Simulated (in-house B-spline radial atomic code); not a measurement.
**Excitations of At7+ by several methods**

Full response, energies in eV; labels give the largest channel, * marks a mixed state, a dash one above the method's threshold, and an imaginary frequency an unstable closed-shell reference. Computed with a B-spline radial code for spherical atoms: linear response of the closed shell [Xe] 4f14 5d10 with each method's own kernel (bare exchange for TDHF, static screening on G0W0 levels for BSE, the adiabatic kernel for functionals); scalar-relativistic (spin-free one-electron X2C), finite nucleus, no spin-orbit coupling, no double excitations, S, P, D and F terms only; shells from n = 3 respond. Only terms of natural parity with L up to 3 were computed.

Spin-orbit coupling is strong here, so these LS terms don't match observed levels.

```tsv
method	5d → 6s 3D	5d → 6s 1D	5d → 6p 3P	α (bohr³)
TDHF	31.44	32.80	49.15	1.781
BSE on G0W0@HF	30.69	31.95	48.99	1.738
LDA VWN5	28.215	29.333	46.68	1.856
PBE	?	?	?	?
PBE0	29.312	30.51	47.52	1.829
B3LYP (VWN-RPA)	28.607	29.849	46.65	1.842
CAM-B3LYP	28.586	29.826	46.57	1.842
LC-wPBE	28.771	29.958	46.97	1.842
wB97X	29.882	30.88	48.49	1.832
HSE06	?	?	?	?
BHandHLYP	29.612	30.90	47.47	1.817
BLYP	27.754	29.018	45.77	1.863
PBEsol	28.396	29.583	46.73	1.852
BP86	28.516	29.680	47.00	1.853
LDA exchange-only	27.612	28.908	45.74	1.873
B97-1	29.323	30.35	47.76	1.832
RPBE	28.398	29.584	46.56	1.85
OLYP	28.630	29.910	46.52	1.829
```

Q: What does HSE06 give?

A: 5d → 6s 3D: 29.279; 5d → 6s 1D: 30.47; 5d → 6p 3P: 47.47; α: 1.83 (eV, bohr³).

Q: What does PBE give?

A: 5d → 6s 3D: 28.328; 5d → 6s 1D: 29.511; 5d → 6p 3P: 46.57; α: 1.852 (eV, bohr³).

Run times: 15 timed runs behind this took 8.7 to 14 s of wall time each (median 12 s), on one thread of Arm Neoverse N1. The hosts were shared with other jobs, which can slow a run.
